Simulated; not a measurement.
Born–Oppenheimer molecular dynamics of C$_{2}$H$_{8}$N$_{2}$Si (13 atoms, charge 0, multiplicity 1). It starts from a relaxed structure.

Level of theory: UKS PBE-D4/STO-3G.

| Property | Result |
| --- | --- |
| ensemble | NVT, Langevin thermostat |
| time step | 1 fs |
| steps asked | 250 |
| set temperature | 1500 K |
| friction | 0.05 /fs |
| seed | 281960 |

First frame:

```xyz
13
Properties=species:S:1:pos:R:3
C -2.084 0.274 -0.523
Si -0.250 -0.097 -0.707
N 0.558 -1.402 0.294
C 0.924 0.057 0.729
N 2.417 0.293 0.717
H -2.328 1.273 -0.926
H -2.699 -0.465 -1.065
H -2.387 0.255 0.537
H 0.245 -0.075 -2.076
H -0.155 -1.719 1.039
H 0.512 0.401 1.704
H 2.741 -0.165 -0.196
H 2.527 1.336 0.488
```

Question: What does the run give?

Answer: The run went to its last step.

| Property | Result |
| --- | --- |
| steps done | 250 |
| time covered | 250 fs |
| mean temperature over the second half | 1463 K |
| spread of the potential energy over the second half | 34.0 meV per atom |
| mean potential energy of the second half above the start | 172.8 meV per atom |

A run of 0.25 ps of so small a system gives no equilibrium averages. Limits of this set-up: minimal basis.

Question: What happens to the structure?

Answer: The same pairs are bonded in the first frame and the last. Pairs count as bonded within 1.25 times the sum of covalent radii (0.12 Å more for H–H). The details hang on the random start.

Question: How do temperature and energy run in time?

Answer: 
```csv
time (fs),T (K),potential energy less start (eV)
0.0,1385,0.000
12.0,787,1.154
24.0,1161,1.156
36.0,944,1.456
48.0,808,2.090
60.0,1166,2.001
72.0,1365,1.452
84.0,1640,1.674
96.0,1461,2.029
108.0,1832,2.218
120.0,1773,1.888
132.0,1982,2.094
144.0,1915,2.031
156.0,1628,2.765
168.0,1535,2.736
180.0,1312,1.483
192.0,1436,2.136
204.0,1156,2.282
216.0,1501,1.549
228.0,1536,2.171
240.0,1336,2.836
```

Run time: 6.9 min on 1 thread of AMD EPYC 9R45 96-Core Processor (Zen 5), with other jobs on the host, peak memory 0.14 GiB.
